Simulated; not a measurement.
Species: Sn9+. Configuration: [Ar] 3d10 4s2 4p(1/2: 2, 3/2: 3) 4d(3/2: 4, 5/2: 2) (not the ground configuration). All-electron calculation, Dirac Kohn-Sham, PBE, spin-unpolarised, spherical densities, finite nucleus; Fermi nuclear charge, rms radius 4.6519 fm. Program: a radial shooting solver on a logarithmic mesh with Libxc functionals.

Normalised radial functions P(r) = r R(r) (large component), r in bohr:

```
   r/bohr * 4s1/2, o 4p1/2 (the largest magnitude, 1.33, reaches the edge; | marks zero, & curves that meet)
 0.001142                             o*
 0.001298                             o*
 0.001475                             o *
 0.001676                             o *
 0.001905                             o *
 0.002165                             o *
 0.002442                             o *
 0.002775                             o  *
 0.003154                             o  *
 0.003585                             o  *
 0.004074                             o   *
  0.00463                             o   *
 0.005263                             |o  *
 0.005981                             |o   *
 0.006798                             |o   *
 0.007726                             |o   *
 0.008781                             |o    *
 0.009981                             |o    *
  0.01125                             | o   *
  0.01279                             | o   *
  0.01454                             | o   *
  0.01652                             |  o  *
  0.01878                             |   o *
  0.02134                             |   o*
  0.02426                             |   *o
  0.02757                             |  *  o
  0.03133                             | *    o
  0.03561                             *      o
  0.04047                           * |       o
    0.046                         *   |        o
  0.05228                       *     |        o
  0.05895                      *      |         o
    0.067                    *        |         o
  0.07614                   *         |        o
  0.08654                   *         |       o
  0.09836                    *        |     o
   0.1118                      *      |  o
   0.1271                         *   o
   0.1444                         o   *
   0.1641                     o       |   *
   0.1865                  o          |        *
    0.212               o             |            *
    0.241              o              |              *
   0.2739               o             |              *
   0.3088                  o          |            *
   0.3509                       o     |       *
   0.3989                             *o
   0.4533                     *       |       o
   0.5152             *               |              o
   0.5856       *                     |                    o
   0.6656   *                         |                        o
   0.7564  *                          |                         o
   0.8597    *                        |                        o
   0.9771        *                    |                    o
    1.111             *               |                o
    1.262                  *          |           o
    1.423                      *      |       o
    1.617                         *   |    o
    1.838                           * |  o
    2.089                            *|o
    2.375                             &
    2.699                             &
    3.068                             &
```

4s1/2: eigenvalue -288.49 eV, 3 radial nodes at r = 0.0363, 0.145, 0.401 bohr, <r> = 0.790 bohr, 90 % of the charge inside 1.13 bohr. 4p1/2: eigenvalue -248.01 eV, 2 radial nodes at r = 0.125, 0.395 bohr, <r> = 0.821 bohr, 90 % of the charge inside 1.19 bohr.

Timing: the calculation behind this took 0.15 s of wall time on one thread (processor not recorded).
